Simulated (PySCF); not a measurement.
Two species compared at the same levels of theory.

First species: Mo(CNH)(CO)5, C6HMoNO5 (singlet state).
SMILES: `[NH+]#[C-]->[Mo](<-[C-]#[O+])(<-[C-]#[O+])(<-[C-]#[O+])(<-[C-]#[O+])<-[C-]#[O+]`

Second species: C5H15NSi2.
SMILES: `CN([SiH2][SiH3])C1CCC1`

Levels: CAM-B3LYP/def2-SVPD for dipole moment, HOMO energy, LUMO energy, HOMO–LUMO gap and static isotropic polarisability; TDDFT CAM-B3LYP/def2-SVPD for lowest singlet excitation; TDA CAM-B3LYP/def2-SVPD for lowest triplet excitation (Tamm–Dancoff); ΔSCF CAM-B3LYP/def2-SVPD for vertical ionisation energy; PBE0-D3(BJ)/def2-SVP for rotational constant A and rotational constant C. Geometries: PBE0-D3(BJ)/def2-SVP. Each structure is a single optimised conformer of the isolated species (atoms past krypton carry core potentials, spin–orbit coupling is left out). Electronic properties by PySCF.

Dipoles, sizes and rotational constants follow the conformer. The torsions of the flexible species, by atom-mapped SMILES:
- `[CH3:1][N:2]([SiH2:3][SiH3:4])[CH:5]1[CH2:6][CH2:7][CH2:8]1`: C1–N2–Si3–Si4 -19°, C1–N2–C5–C6 -72°

**Question.** Which has the higher HOMO–LUMO gap?

**Answer.** The second: 8.73 eV against 7.23 eV, a difference of 1.50 eV.

**Question.** Which has the higher rotational constant C?

**Answer.** The second: 0.613 GHz against 0.589 GHz, a difference of 0.024 GHz.

**Question.** Which of the two has the higher dipole moment, and by how much?

**Answer.** The first: 4.72 D against 1.27 D, a difference of 3.45 D.

**Question.** Which of the two has the higher S1 energy, and by how much?

**Answer.** The second: 5.74 eV against 3.73 eV, a difference of 2.01 eV.

**Question.** Which of the two has the higher T1 energy, and by how much?

**Answer.** The second: 5.53 eV against 3.53 eV, a difference of 2.00 eV.

**Question.** Which of the two has the higher LUMO energy, and by how much?

**Answer.** The second: 1.12 eV against -0.49 eV, a difference of 1.61 eV.

**Question.** Which has the higher HOMO energy?

**Answer.** The second: -7.61 eV against -7.72 eV, a difference of 0.11 eV.

**Question.** Which has the higher static isotropic polarisability?

**Answer.** The first: 148.5 au against 124.0 au, a difference of 24.5 au.

On the first: The dipole matches unit charges of opposite sign 0.98 Å apart (1 e·Å = 4.8032 D). The 10 singlets span 3.73 to 4.49 eV, and their oscillator strengths add up to 0.08. Atoms past krypton carry effective core potentials; spin–orbit coupling is left out.

On the second: The vertical singlet–triplet gap S1 − T1 is 0.21 eV (TDDFT singlet less Tamm–Dancoff triplet). The ΔSCF ionisation energy exceeds −ε(HOMO) by 0.45 eV with CAM-B3LYP.

Wall-clock times with 14 to 23 atoms in the input: PBE0-D3(BJ)/def2-SVP geometry optimisation (2 runs), 5.5 to 14 min each; TDDFT CAM-B3LYP/def2-SVPD (2 runs), 6.9 to 17 min each. They ran on one thread of AMD EPYC or Arm Neoverse N1. This isn't a like-for-like benchmark. The hosts were shared with other jobs.
